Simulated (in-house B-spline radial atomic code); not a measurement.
Fl²⁺. Computed with a B-spline radial atomic code. Model: all-electron spherical atom, spin shells full or empty, radial basis limit, no spin-orbit coupling, Breit or QED, empty-state partial waves extrapolated as (l+1/2)^-4, RPA, G0W0 and static COHSEX of the highest shell as one setting changes (uncorrelated shells keep exact exchange).

Configuration taken from the isoelectronic series.

Without the two-electron picture change, core correlation of heavy ions comes too large.

Given: element Fl; charge 2; filled core Rn; hamiltonian one-electron scalar X2C; mean-field start PBE0; highest l of empty states 9; nuclear rms radius 6.1036 fm; highest mean-field shell 7s.

Shell: 5f 7 7, 6d 5 5, 7s 1 1 (electrons up and down).

```json
{"lowest nl shells left uncorrelated": "0", "RPA correlation energy (hartree)": "-10.956", "G0W0 level (eV)": "-35.853", "G0W0 minus most complete (meV)": "0", "COHSEX level (eV)": "-38.087", "removal by RPA minus most complete (meV)": "0"}
{"lowest nl shells left uncorrelated": "1", "RPA correlation energy (hartree)": "-10.476", "G0W0 level (eV)": "-35.853", "G0W0 minus most complete (meV)": "0.2", "COHSEX level (eV)": "-38.086", "removal by RPA minus most complete (meV)": "-0.2"}
{"lowest nl shells left uncorrelated": "2", "RPA correlation energy (hartree)": "-10.212", "G0W0 level (eV)": "-35.853", "G0W0 minus most complete (meV)": "-0.4", "COHSEX level (eV)": "-38.088", "removal by RPA minus most complete (meV)": "0.5"}
{"lowest nl shells left uncorrelated": "3", "RPA correlation energy (hartree)": "-9.4933", "G0W0 level (eV)": "-35.852", "G0W0 minus most complete (meV)": "0.6", "COHSEX level (eV)": "-38.086", "removal by RPA minus most complete (meV)": "-0.2"}
{"lowest nl shells left uncorrelated": "4", "RPA correlation energy (hartree)": "-9.2796", "G0W0 level (eV)": "-35.855", "G0W0 minus most complete (meV)": "-1.5", "COHSEX level (eV)": "-38.091", "removal by RPA minus most complete (meV)": "2"}
{"lowest nl shells left uncorrelated": "5", "RPA correlation energy (hartree)": "-8.6085", "G0W0 level (eV)": "-35.854", "G0W0 minus most complete (meV)": "-0.6", "COHSEX level (eV)": "-38.091", "removal by RPA minus most complete (meV)": "1.2"}
{"lowest nl shells left uncorrelated": "6", "RPA correlation energy (hartree)": "-7.4639", "G0W0 level (eV)": "-35.848", "G0W0 minus most complete (meV)": "4.8", "COHSEX level (eV)": "-38.082", "removal by RPA minus most complete (meV)": "-3"}
{"lowest nl shells left uncorrelated": "7", "RPA correlation energy (hartree)": "-7.2712", "G0W0 level (eV)": "-35.855", "G0W0 minus most complete (meV)": "-2.3", "COHSEX level (eV)": "-38.098", "removal by RPA minus most complete (meV)": "3.9"}
{"lowest nl shells left uncorrelated": "8", "RPA correlation energy (hartree)": "-6.6784", "G0W0 level (eV)": "-35.854", "G0W0 minus most complete (meV)": "-1.4", "COHSEX level (eV)": "-38.102", "removal by RPA minus most complete (meV)": "2.9"}
{"lowest nl shells left uncorrelated": "9", "RPA correlation energy (hartree)": "-5.6172", "G0W0 level (eV)": "-35.842", "G0W0 minus most complete (meV)": "11.3", "COHSEX level (eV)": "-38.083", "removal by RPA minus most complete (meV)": "-11.7"}
{"lowest nl shells left uncorrelated": "10", "RPA correlation energy (hartree)": "?", "G0W0 level (eV)": "?", "G0W0 minus most complete (meV)": "?", "COHSEX level (eV)": "?", "removal by RPA minus most complete (meV)": "?"}
{"lowest nl shells left uncorrelated": "11", "RPA correlation energy (hartree)": "-3.9046", "G0W0 level (eV)": "-35.812", "G0W0 minus most complete (meV)": "40.8", "COHSEX level (eV)": "-38.053", "removal by RPA minus most complete (meV)": "-25.8"}
{"lowest nl shells left uncorrelated": "12", "RPA correlation energy (hartree)": "-3.4079", "G0W0 level (eV)": "-35.818", "G0W0 minus most complete (meV)": "35.4", "COHSEX level (eV)": "-38.077", "removal by RPA minus most complete (meV)": "-22.4"}
{"lowest nl shells left uncorrelated": "13", "RPA correlation energy (hartree)": "-2.517", "G0W0 level (eV)": "-35.794", "G0W0 minus most complete (meV)": "58.5", "COHSEX level (eV)": "-38.022", "removal by RPA minus most complete (meV)": "-50.6"}
{"lowest nl shells left uncorrelated": "14", "RPA correlation energy (hartree)": "-2.3288", "G0W0 level (eV)": "-35.848", "G0W0 minus most complete (meV)": "5.5", "COHSEX level (eV)": "-38.122", "removal by RPA minus most complete (meV)": "-7.6"}
{"lowest nl shells left uncorrelated": "15", "RPA correlation energy (hartree)": "?", "G0W0 level (eV)": "?", "G0W0 minus most complete (meV)": "?", "COHSEX level (eV)": "?", "removal by RPA minus most complete (meV)": "?"}
{"lowest nl shells left uncorrelated": "16", "RPA correlation energy (hartree)": "-0.62368", "G0W0 level (eV)": "-35.625", "G0W0 minus most complete (meV)": "228.5", "COHSEX level (eV)": "-37.791", "removal by RPA minus most complete (meV)": "-163.8"}
{"lowest nl shells left uncorrelated": "17", "RPA correlation energy (hartree)": "-0.036316", "G0W0 level (eV)": "-34.689", "G0W0 minus most complete (meV)": "1164.1", "COHSEX level (eV)": "-35.677", "removal by RPA minus most complete (meV)": "-1548.8"}
```

(1) What follows for lowest nl shells left uncorrelated = 15?

(2) What follows for lowest nl shells left uncorrelated = 10?

Results:

(1) RPA correlation energy -0.9566 hartree; G0W0 level -35.581 eV; G0W0 minus most complete 272.4 meV; COHSEX level -37.686 eV; removal by RPA minus most complete -171 meV.

(2) RPA correlation energy -4.0554 hartree; G0W0 level -35.798 eV; G0W0 minus most complete 55 meV; COHSEX level -38.02 eV; removal by RPA minus most complete -39.7 meV.

Cost: 18 timed runs behind this took 2.4 to 22 s of wall time each (median 11 s), on one thread of Arm Neoverse V1. The hosts were shared with other jobs.
